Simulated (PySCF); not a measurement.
Ligand series Ni2+ H2O-NH3. Isolated molecules, 0 K electronic values unless said otherwise. One relaxed conformer stands for each flexible species; it need not be the lowest. Multiplicities are imposed, and the one given need not be the ground state. In both singlets here at least one H2O has left the nickel's first shell, so they are not six-coordinate.

The charge on the central atom (Mulliken) from two functionals at the same geometries (PBE-D3(BJ)/def2-SVP), both in PySCF: PBE-D3(BJ)/def2-TZVP and TPSSh-D3(BJ)/def2-TZVP. 

```tsv
species	PBE-D3(BJ)/def2-TZVP (e)
2 of 6 H2O replaced by NH3, multiplicity 3	0.55
4 of 6 H2O replaced by NH3, multiplicity 1	0.24
4 of 6 H2O replaced by NH3, multiplicity 3 ([Ni(H2O)2(NH3)4]2+ (triplet))	0.48
5 of 6 H2O replaced by NH3, multiplicity 1 ([Ni(H2O)(NH3)5]2+ (singlet; the order of the spin states depends on the level))	0.23
5 of 6 H2O replaced by NH3, multiplicity 3	0.46
```

Q: What does TPSSh-D3(BJ)/def2-TZVP give for each?

A: 
- 2 of 6 H2O replaced by NH3, multiplicity 3: 0.68
- 4 of 6 H2O replaced by NH3, multiplicity 1: 0.31
- 4 of 6 H2O replaced by NH3, multiplicity 3 ([Ni(H2O)2(NH3)4]2+ (triplet)): 0.61
- 5 of 6 H2O replaced by NH3, multiplicity 1 ([Ni(H2O)(NH3)5]2+ (singlet; the order of the spin states depends on the level)): 0.30
- 5 of 6 H2O replaced by NH3, multiplicity 3: 0.59
Over these rows, drawn at random from the members with no instability flagged (it was tested for open shells, ions and some series alone), PBE minus TPSSh-D3(BJ): mean -0.11 e, from -0.13 e to -0.07 e.
